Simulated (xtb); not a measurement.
C4H12Al2Br2, singlet, at a GFN2-xTB geometry (such geometries of metal compounds can be far from the true shape); xtb with GFN2-xTB with ALPB(water).

A correct input:

Input for xtb:
```
$ xtb mol.xyz --gfn 2 --chrg 0 --uhf 0 --alpb water --json

# file mol.xyz
20

Al     1.73822706    -0.03119303    -0.00916176
Al    -1.73928670     0.03125345     0.01582150
Br     0.03181341     1.79302517    -0.00486025
C      2.37860907    -0.04005405     1.86693358
H      2.96615857    -0.93392873     2.10602438
H      1.56381633    -0.00661354     2.60489542
H      3.02531092     0.81564970     2.09249500
C      2.37205099    -0.04734998    -1.88715882
H      2.95717770    -0.94354009    -2.12376564
H      3.01913114     0.80609106    -2.11968892
H      1.55429327    -0.01658437    -2.62191735
Br    -0.03215071    -1.79288921    -0.00504501
C     -2.35049493     0.03627988     1.90171387
H     -2.97321386    -0.83321561     2.14193720
H     -2.95442259     0.91741663     2.14677578
H     -1.52283882     0.02519247     2.62598453
C     -2.39800678     0.05055823    -1.85363525
H     -3.06046172    -0.79360274    -2.07622148
H     -1.58981362     0.00602273    -2.59827157
H     -2.97250685     0.95496401    -2.08526019
```

It converges to -25.11173 Eh.

Edit:
```diff
-$ xtb mol.xyz --gfn 2 --chrg 0 --uhf 0 --alpb water --json
+$ xtb mol.xyz --gfn 2 --chrg 0 --uhf 1 --alpb water --json
```

### Question
What does the program do after this edit?

### Answer
--uhf was given the multiplicity, not the number of unpaired electrons. The program accepts it and gives the same energy as the correct input, -25.11173 Eh, so here the slip does no harm.

Edit:
```diff
-$ xtb mol.xyz --gfn 2 --chrg 0 --uhf 0 --alpb water --json
+$ xtb mol.xyz --gfn 2 --chrg 1 --uhf 0 --alpb water --json
```

### Question
What does the program do after this edit?

### Answer
The charge was typed as 1. The run ends without an error, but with the wrong result: -24.71253 Eh against -25.11173 Eh for the correct input (250.5 kcal/mol). Signs: gap 6.04 eV in place of 5.79 eV; gradient norm 0.025 Eh/bohr in place of 0.006 Eh/bohr.

Edit:
```diff
-$ xtb mol.xyz --gfn 2 --chrg 0 --uhf 0 --alpb water --json
+$ xtb mol.xyz --gfn 2 --alpb water --json
+# file .CHRG
+1
+
```

### Question
Predict the outcome of the edited job.

### Answer
A .CHRG file left from another job sets the charge, as no --chrg was typed. The run ends without an error, but with the wrong result: -24.71253 Eh against -25.11173 Eh for the correct input (250.5 kcal/mol). Signs: gap 6.04 eV in place of 5.79 eV; gradient norm 0.025 Eh/bohr in place of 0.006 Eh/bohr.

Edit:
```diff
-$ xtb mol.xyz --gfn 2 --chrg 0 --uhf 0 --alpb water --json
+$ xtb mol.xyz --gfn 3 --chrg 0 --uhf 0 --alpb water --json
```

### Question
Predict the outcome of the edited job.

### Answer
--gfn 3 names no method. The program accepts it and gives the same energy as the correct input, -25.11173 Eh, so here the slip does no harm.
